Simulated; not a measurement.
Born–Oppenheimer molecular dynamics of CH₄NSb (7 atoms, charge 0, multiplicity 1). It starts at the highest image of a converged band, a first-order saddle point between two minima.

Method: RKS r2SCANh/def2-SVP.

| Item | Value |
| --- | --- |
| ensemble | NVE (velocity Verlet) |
| time step | 0.5 fs |
| steps asked | 200 |
| starting velocities drawn for | 300 K |
| seed | 12041 |

Frames 5 fs apart, positions in Å.

Velocities at 0.0 fs (Å/ps):

```
C 1.05 -0.58 0.54
N -3.31 -4.42 -3.54
Sb 0.33 0.20 0.10
H 4.42 37.14 27.72
H -0.66 -15.64 -8.05
H -11.56 19.45 2.50
H 1.47 3.16 8.20
```

```xyz
7
Properties=species:S:1:pos:R:3 time_fs=0.0 energy_less_start_eV=0.000 T=300
C -0.811 -0.432 -0.648
N -0.490 -0.301 0.587
Sb 1.452 0.152 1.369
H -1.878 -0.443 -0.925
H -0.084 -0.543 -1.473
H -0.267 0.859 1.233
H 2.079 0.707 -0.143
7
Properties=species:S:1:pos:R:3 time_fs=5.0 energy_less_start_eV=0.098 T=149
C -0.805 -0.435 -0.649
N -0.504 -0.322 0.573
Sb 1.453 0.153 1.369
H -1.887 -0.270 -0.827
H -0.109 -0.616 -1.493
H -0.285 0.941 1.251
H 2.089 0.727 -0.114
7
Properties=species:S:1:pos:R:3 time_fs=10.0 energy_less_start_eV=-0.097 T=452
C -0.814 -0.434 -0.656
N -0.506 -0.342 0.574
Sb 1.453 0.154 1.370
H -1.869 -0.182 -0.874
H -0.152 -0.669 -1.506
H -0.118 1.007 1.310
H 2.104 0.758 -0.121
7
Properties=species:S:1:pos:R:3 time_fs=15.0 energy_less_start_eV=-0.876 T=1655
C -0.828 -0.430 -0.659
N -0.508 -0.373 0.571
Sb 1.452 0.155 1.371
H -1.860 -0.209 -1.002
H -0.162 -0.671 -1.526
H 0.260 1.281 1.481
H 2.101 0.792 -0.111
7
Properties=species:S:1:pos:R:3 time_fs=20.0 energy_less_start_eV=-1.274 T=2270
C -0.830 -0.430 -0.660
N -0.516 -0.408 0.556
Sb 1.449 0.154 1.370
H -1.886 -0.338 -1.037
H -0.131 -0.586 -1.503
H 0.732 1.836 1.763
H 2.085 0.828 -0.072
7
Properties=species:S:1:pos:R:3 time_fs=25.0 energy_less_start_eV=-0.846 T=1610
C -0.822 -0.436 -0.672
N -0.521 -0.427 0.553
Sb 1.443 0.155 1.369
H -1.886 -0.558 -0.941
H -0.060 -0.408 -1.501
H 1.312 2.105 1.984
H 2.085 0.859 -0.068
7
Properties=species:S:1:pos:R:3 time_fs=30.0 energy_less_start_eV=-0.898 T=1689
C -0.797 -0.449 -0.683
N -0.523 -0.425 0.565
Sb 1.437 0.158 1.367
H -1.847 -0.824 -0.883
H -0.101 -0.152 -1.496
H 1.808 1.873 2.041
H 2.091 0.852 -0.094
7
Properties=species:S:1:pos:R:3 time_fs=35.0 energy_less_start_eV=-0.509 T=1088
C -0.769 -0.462 -0.669
N -0.523 -0.406 0.578
Sb 1.432 0.161 1.366
H -1.640 -1.076 -0.941
H -0.246 0.103 -1.497
H 2.061 1.469 2.011
H 2.081 0.772 -0.114
7
Properties=species:S:1:pos:R:3 time_fs=40.0 energy_less_start_eV=-0.495 T=1065
C -0.736 -0.462 -0.644
N -0.527 -0.377 0.591
Sb 1.427 0.159 1.361
H -1.394 -1.308 -1.056
H -0.426 0.263 -1.420
H 2.202 1.555 2.153
H 2.063 0.646 -0.149
7
Properties=species:S:1:pos:R:3 time_fs=45.0 energy_less_start_eV=-0.192 T=598
C -0.714 -0.458 -0.632
N -0.528 -0.350 0.616
Sb 1.424 0.154 1.356
H -1.090 -1.388 -1.072
H -0.516 0.372 -1.354
H 2.143 1.790 2.244
H 2.058 0.539 -0.213
7
Properties=species:S:1:pos:R:3 time_fs=50.0 energy_less_start_eV=-0.426 T=960
C -0.689 -0.433 -0.619
N -0.521 -0.334 0.645
Sb 1.422 0.150 1.353
H -0.924 -1.446 -1.060
H -0.520 0.401 -1.327
H 1.833 1.815 2.091
H 2.051 0.477 -0.242
7
Properties=species:S:1:pos:R:3 time_fs=55.0 energy_less_start_eV=-0.755 T=1469
C -0.655 -0.404 -0.592
N -0.504 -0.330 0.668
Sb 1.420 0.147 1.350
H -0.954 -1.371 -1.028
H -0.438 0.384 -1.361
H 1.379 1.724 1.769
H 2.038 0.471 -0.212
```

Of the whole run (100 fs, mean temperature of the second half 1249 K): The conserved energy stayed within 0.25 meV per atom of its start (net change 0.053 meV per atom), so the integration is sound. The kinetic energy rose, since the run started high on the potential surface and went downhill. A run of 0.1 ps of so small a system gives no equilibrium averages. The orbitals stay closed-shell, which can raise the energy where a bond breaks towards radicals; this wasn't checked here.

The run took 7.5 min on 2 threads of Arm Neoverse V2 (shared host), peak memory 0.18 GiB.
